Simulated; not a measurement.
One group Y is varied and pulled off as a radical: football cage [(HSn)11(YSn)O14(OH)6]2+, five-coordinate site. Isolated molecules, 0 K electronic values unless said otherwise. Each species was relaxed from one start; no search for lower structures was made at this level. In the def2 sets, heavy atoms carry core potentials. Strings in code marks are SMILES.

These are CAM-B3LYP-D3(BJ)/def2-SVP // PBE-D3(BJ)/def2-SVP values and carry that method's errors.

```json
[
 {"species": "Y = n-butyl", "LUMO (eV)": "-6.35", "HOMO (eV)": "-14.11"},
 {"species": "Y = tert-butyl (football cage [(HSn)11(tert-butylSn)O14(OH)6]2+, five-coordinate site)", "LUMO (eV)": "[?]", "HOMO (eV)": "-13.69"},
 {"species": "Y = allyl", "LUMO (eV)": "[?]", "HOMO (eV)": "-12.99"},
 {"species": "Y = benzyl", "LUMO (eV)": "-6.36", "HOMO (eV)": "-12.76"}
]
```

Task: Complete the blanks.

Result: 
- Y = tert-butyl (football cage [(HSn)11(tert-butylSn)O14(OH)6]2+, five-coordinate site), LUMO (eV): -6.34
- Y = allyl, LUMO (eV): -6.40
